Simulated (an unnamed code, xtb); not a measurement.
Isomers of C4H4BrFSi in order of energy

5 gas-phase structures of C4H4BrFSi, from a drawn sample of its isomers (lower ones may exist). Each was relaxed with GFN2-xTB:

A. `F[Si@@H]1C=CC=C1Br`, a singlet
B. `F[Si@@H]1C=CC(Br)=C1`, a singlet
C. `FC1=CC=C[Si@@H]1Br`, a singlet
D. `FC1=C[Si@@H](Br)C=C1`, a singlet
E. `F[Si]1(Br)C=CC=C1`, a singlet

Question: Estimate their order in r2SCAN-D4/def2-SVP energy at these geometries, lowest first.

Answer: Calculated order at r2SCAN-D4/def2-SVP: E (0.000), B (1.483), A (1.584), D (1.724), C (2.065) eV.

Energies above the lowest of each column, in eV; the last columns are at B3LYP/def2-SVP geometries and were run for some of them only (a dash: not run or not comparable):

```
structure  GFN2-xTB  HF/STO-3G  r2SCAN-D4/def2-SVP  B3LYP/def2-SVP  CCSD(T)/def2-SVP + ΔMP2/def2-TZVPP
        E     0.000      0.000               0.000           0.000                               0.000
        B     0.906      1.301               1.483           1.432                               1.436
        A     0.983      1.344               1.584           1.509                               1.544
        D     1.239      0.535               1.724               –                                   –
        C     1.401      0.663               2.065               –                                   –
```

Every level run on E puts it lowest or level with the lowest. Frequencies (GFN2-xTB) were run for A, B, E alone. ΔMP2 is the change of the MP2 energy from the smaller to the larger basis.

Over these structures GFN2-xTB departs from r2SCAN-D4/def2-SVP by 0.186 eV on average once a common shift is removed. The r2SCAN-D4/def2-SVP energy: about 1.7 s on a shared host. (unnamed code, xtb 6.7.1.)

Hardware used for the timed runs behind this: 2 threads of Intel Xeon 6975P-C (Granite Rapids). The machines were shared with other jobs. The unnamed code was a development build.
